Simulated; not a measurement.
`N[SiH](O)[SbH2]` + `[CH3][GeH]([F])[F]` → `N[SiH2][SbH2]` + `[CH3][Ge]([OH])([F])[F]`  (redistribution)

Isolated molecules relaxed with PBE0-D4/def2-TZVP; ΔE leaves out vibrations. CCSD(T)/CBS is the MP2 limit (def2-TZVPP, def2-QZVPP) plus CCSD(T) − MP2 in def2-TZVPP, frozen cores. DFT in def2-TZVPP. HSE06 is defined as in plane-wave codes. Elements past krypton have def2 core potentials. For Ge, Sb outer-core shells are correlated without core-valence functions, which leaves a few kJ/mol of doubt a bond. Scalar relativity is left out up to krypton. Each species was taken in one conformer, which may not be the lowest.

| level | ΔE (kJ/mol) | difference from CCSD(T)/CBS |
| --- | --- | --- |
| PBE-D4 | 51.9 | -1.2 |
| r2SCANh-D4 | 53.2 | 0.1 |
| ωB97M-V | 54.5 | 1.4 |
| r2SCANh | 53.0 | -0.1 |
| HSE06 | 51.3 | -1.8 |
| CAM-B3LYP | 55.0 | 1.9 |
| CCSD(T)/def2-SVP | 33.3 | -19.8 |
| CCSD(T)/def2-TZVPP | 48.1 | -5.0 |
| HF/CBS(def2) | 50.7 | -2.4 |
| CCSD/CBS(def2) | 53.6 | 0.5 |
| CCSD(T)/CBS | 53.1 | 0 |

Largest T1 diagnostic among the species: 0.013.

At CCSD(T), def2-SVP lies −19.8 kJ/mol from the extrapolated value and def2-TZVPP −5.0 kJ/mol. Leaving LDA and LC-ωPBE aside and taking each functional with its dispersion term where it has one, the values, not all of them listed here, spread over 6.2 kJ/mol, from revPBE-D4 to B97M-V. LDA lies +5.1 kJ/mol from PBE without D4.

CCSD(T)/CBS has its own doubt, a few kJ/mol and more with outer-core shells, so smaller differences from it don't rank the levels.

Wall-clock times of runs on species here (8 to 10 atoms): revPBE-D4/def2-TZVPP single point (4 runs), 1.6 to 2.7 s each; r2SCANh-D4/def2-TZVPP single point (4 runs), 3.9 to 6.5 s each; wB97M-V/def2-TZVPP single point (4 runs), 7.5 to 16 s each; CCSD(T)/def2-TZVPP single point (4 runs), 1.9 to 3.1 min each. They ran on 2 to 4 threads of Arm Neoverse V1 (where recorded). Some hosts were shared, so the times are rough. The program was a development build.
